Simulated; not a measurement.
CuCOF⁺, that is Cu(CO)F with one electron fewer. Charge 1, multiplicity 2. Geometry B3LYP-D4/def2-TZVP, that of the neutral singlet; atoms count from 1.

```xyz
4

Cu   -0.068    0.589   -0.439
C     0.095   -0.840    0.625
O     0.199   -1.741    1.295
F    -0.227    1.993   -1.481
```

Problem. Estimate the Mulliken populations from the PBE0/def2-TZVP orbitals of the program.

Solution. 
```tsv
atom	charge (e)	spin (α − β)	d electrons
Cu1	1.05	0.73	9.37
C2	0.05	-0.01	–
O3	0.18	-0.01	–
F4	-0.28	0.28	–
```
Mulliken values and Mayer orders depend strongly on the basis.

Problem. Where does the spin sit?

Solution. Summed by element: Cu 0.73, C -0.01, O -0.01, F 0.28, of 1 unpaired in all. Largest on single atoms: Cu1 0.73, F4 0.28, O3 -0.01.

Problem. And the Mayer bond orders between bonded heavy atoms (over 0.3)?

Solution. Cu1–C2 0.62 (1.79 Å); Cu1–F4 0.99 (1.76 Å); C2–O3 2.54 (1.13 Å).
